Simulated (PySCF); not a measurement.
C2H4BrFSi. Atoms are numbered in the order given.

```xyz
9

Si    -0.3618     0.2755     0.7441
F      0.8334     1.2179     1.3506
Br     0.5520    -1.3160    -0.5294
C     -1.4603     1.3584    -0.2902
C     -1.2312     2.6821    -0.4088
H     -1.0350    -0.4039     1.8936
H     -2.3130     0.9013    -0.8249
H     -0.3846     3.1669     0.1063
H     -1.8734     3.3338    -1.0259
```
Charge 0, spin multiplicity 1.

The structure is a stationary point at PBE-D3(BJ)/def2-SVP. This is a generated structure with no PubChem entry under its InChIKey; it may be hypothetical. Other conformers were not sampled.

Method: PySCF with M06-2X/def2-TZVP.

ESP charges are fitted to the potential on shells at 1.4 to 2.0 van der Waals radii. Atomic charges (e):

| atom | IAO | meta-Löwdin | Löwdin | Mulliken | ESP fit |
|---|---|---|---|---|---|
| Si1 | 1.20 | 1.08 | -0.04 | 0.66 | 0.30 |
| F2 | -0.55 | -0.52 | -0.02 | -0.34 | -0.20 |
| Br3 | -0.27 | -0.27 | 0.19 | -0.23 | -0.12 |
| C4 | -0.48 | -0.39 | -0.32 | -0.30 | -0.20 |
| C5 | -0.24 | -0.19 | -0.18 | -0.24 | -0.30 |
| H6 | -0.14 | -0.10 | -0.03 | -0.01 | 0.01 |
| H7 | 0.16 | 0.13 | 0.15 | 0.15 | 0.16 |
| H8 | 0.16 | 0.13 | 0.13 | 0.16 | 0.19 |
| H9 | 0.16 | 0.13 | 0.13 | 0.14 | 0.17 |

Computed Mayer and Wiberg (Löwdin basis) orders of the bonds:
```csv
bond,Mayer,Wiberg
Si1–F2,1.04,1.64
Si1–Br3,1.14,1.75
Si1–C4,1.01,1.13
C4–C5,1.84,2.20
Si1–H6,0.95,0.92
C4–H7,0.93,0.84
C5–H8,0.96,0.89
C5–H9,0.96,0.89
```
